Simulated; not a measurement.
The numbers below are computed, except where a source is named.
Bh I, configuration [Rn] 5f13 6d4 7s2 7p2 (not the ground configuration).

Level of theory: scalar-relativistic Kohn-Sham, SCAN, spin-polarised, spherical densities, finite nucleus; open shells are filled with parallel spins first (spin-orbit coupling, left out, can overturn this in heavy ions); meta-GGA in the generalised Kohn-Sham scheme; Fermi nuclear charge, rms radius 5.97 fm (estimated from 0.836 A^(1/3) + 0.57 fm) (a radial shooting solver on a logarithmic mesh with Libxc functionals).

Energy parts (hartree):
part                        energy
total                  -41484.4296
kinetic                 52915.7145
electron-nucleus      -108725.2112
Hartree                 14950.7356
exchange-correlation     -625.6684

Orbitals (lengths in bohr, moments of r in powers of bohr; r(90%) holds 90 % of the orbital's charge):
orbital,occ.,eigenvalue (hartree),r(90%),<r>,<r^2>
1s up,1,-6249.011,0.0202,0.01069,0.0001649
1s down,1,-6249.010,0.0202,0.01069,0.0001649
2s up,1,-1246.118,0.0707,0.04481,0.002410
2s down,1,-1246.114,0.0707,0.04481,0.002410
2p up,3,-965.6843,0.0725,0.04411,0.002396
2p down,3,-965.6798,0.0725,0.04411,0.002396
3s up,1,-330.5363,0.172,0.1164,0.01557
3s down,1,-330.5284,0.172,0.1164,0.01557
3p up,3,-254.9702,0.187,0.1246,0.01807
3p down,3,-254.9605,0.187,0.1246,0.01807
3d up,5,-204.3467,0.177,0.1146,0.01534
3d down,5,-204.3359,0.177,0.1146,0.01534
4s up,1,-92.47900,0.355,0.2488,0.06989
4s down,1,-92.46816,0.355,0.2489,0.06989
4p up,3,-67.92670,0.397,0.2754,0.08611
4p down,3,-67.91826,0.397,0.2754,0.08610
4d up,5,-48.55049,0.419,0.2845,0.09301
4d down,5,-48.53992,0.419,0.2845,0.09299
4f up,7,-29.92642,0.415,0.2721,0.08552
4f down,7,-29.91193,0.415,0.2720,0.08550
5s up,1,-23.11961,0.699,0.4972,0.2762
5s down,1,-23.07191,0.699,0.4971,0.2760
5p up,3,-15.10007,0.804,0.5683,0.3620
5p down,3,-15.04859,0.804,0.5683,0.3620
5d up,5,-8.18463,0.931,0.6455,0.4720
5d down,5,-8.13440,0.931,0.6453,0.4716
6s up,1,-3.99172,1.48,1.048,1.223
6s down,1,-3.93054,1.48,1.046,1.219
6p up,3,-1.99105,1.87,1.307,1.913
6p down,3,-1.91458,1.86,1.304,1.904
5f up,7,-1.83225,1.25,0.8156,0.7814
5f down,6,-1.77625,1.24,0.8120,0.7736
7s up,1,-0.44908,3.76,2.601,7.613
6d up,4,-0.43753,2.88,1.912,4.221
7s down,1,-0.36123,3.89,2.665,8.028
7p up,2,-0.13517,5.78,3.892,17.28

The highest occupied level is 7p up at -3.678 eV. The electron density at the nucleus is 2.566e+07 e/bohr^3 (large components only). Summed over all electrons, <r^2> = 101.6 bohr^2, which gives a Langevin (diamagnetic) susceptibility term of -80.5 x 10^-6 cm^3/mol. Spin moment in Bohr magnetons: 7.

Empty levels of this run are not shown, since the potential may be unsettled where no density lies.

Timing: the run behind this took 0.58 s (wall time) on one thread (processor not recorded).
